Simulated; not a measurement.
Species: Hg2+. Configuration: [Kr] 4d10 4f14 5s2 5p5.5 5d10 6s0.5 (fractional occupations, a model configuration). Calculated with a radial shooting solver on a logarithmic mesh with Libxc functionals: scalar-relativistic Kohn-Sham, SOGGA, spin-polarised, spherical densities, finite nucleus; open shells are filled with parallel spins first (spin-orbit coupling, left out, can overturn this in heavy ions); Fermi nuclear charge, rms radius 5.4648 fm.

Unscreened Slater integrals over Kohn-Sham orbitals (hartree). They are taken over the spin-up orbitals. Empty in this configuration: 6p.

\begin{tabular}{lr}
integral & value \\ \hline
F0(6s,6s) & 0.38629 \\
F0(6s,5d) & 0.45389 \\
G2(6s,5d) & 0.10613 \\
F0(6s,5p) & 0.47682 \\
G1(6s,5p) & 0.036749 \\
F0(6s,4f) & 0.50652 \\
G3(6s,4f) & 0.014322 \\
F0(6s,6p) & 0.33480 \\
G1(6s,6p) & 0.20590 \\
F0(5d,5d) & 0.63926 \\
F2(5d,5d) & 0.33143 \\
F4(5d,5d) & 0.21970 \\
F0(5d,5p) & 0.72691 \\
F2(5d,5p) & 0.36041 \\
G1(5d,5p) & 0.43454 \\
G3(5d,5p) & 0.26922 \\
F0(5d,4f) & 0.82933 \\
F2(5d,4f) & 0.19373 \\
F4(5d,4f) & 0.090000 \\
G1(5d,4f) & 0.060404 \\
G3(5d,4f) & 0.058248 \\
G5(5d,4f) & 0.047000 \\
F0(5d,6p) & 0.37036 \\
F2(5d,6p) & 0.12016 \\
G1(5d,6p) & 0.053397 \\
G3(5d,6p) & 0.043569 \\
F0(5p,5p) & 0.86942 \\
F2(5p,5p) & 0.46848 \\
F0(5p,4f) & 1.0729 \\
F2(5p,4f) & 0.33197 \\
G2(5p,4f) & 0.12196 \\
G4(5p,4f) & 0.10450 \\
F0(5p,6p) & 0.38270 \\
F2(5p,6p) & 0.086729 \\
G0(5p,6p) & 0.015069 \\
G2(5p,6p) & 0.020280 \\
F0(4f,4f) & 1.8944 \\
F2(4f,4f) & 0.94534 \\
F4(4f,4f) & 0.60298 \\
F6(4f,4f) & 0.43674 \\
F0(4f,6p) & 0.40001 \\
F2(4f,6p) & 0.038786 \\
G2(4f,6p) & 0.0088573 \\
G4(4f,6p) & 0.0082630 \\
F0(6p,6p) & 0.30245 \\
F2(6p,6p) & 0.16501 \\
\end{tabular}

Derived for the open shells (J is the average intra-shell exchange parameter used in DFT+U). 5p: J = F2/5 = 0.09370 hartree.

Timing: the run behind this needed 0.24 s (wall time) on one thread (processor not recorded).
